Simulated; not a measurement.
The numbers below are computed, except where a source is named.
Q: Ionisation of neutral lawrencium, [Rn] 5f14 7s2 7p1, to Lr+, [Rn] 5f14 7s2, under several functionals. Scalar-relativistic Kohn-Sham, spin-polarised, spherical densities, point nucleus; open shells are filled with parallel spins first (spin-orbit coupling, left out, can overturn this in heavy ions); a radial shooting solver on a logarithmic mesh with Libxc functionals. Known Delta-SCF values: LDA (Slater exchange, Perdew-Wang correlation) 4.078 eV; Wu-Cohen GGA 3.987 eV; PBEsol 4.000 eV. What does B86b exchange with PBE correlation give, and what is its highest occupied eigenvalue?

A: 4.010 eV by Delta-SCF; the 7p eigenvalue is -2.121 eV. NIST: 4.96 eV (measured).

Run times: 18 timed runs behind this took 0.5 to 0.57 s of wall time each (median 0.54 s), on one thread (processor not recorded).
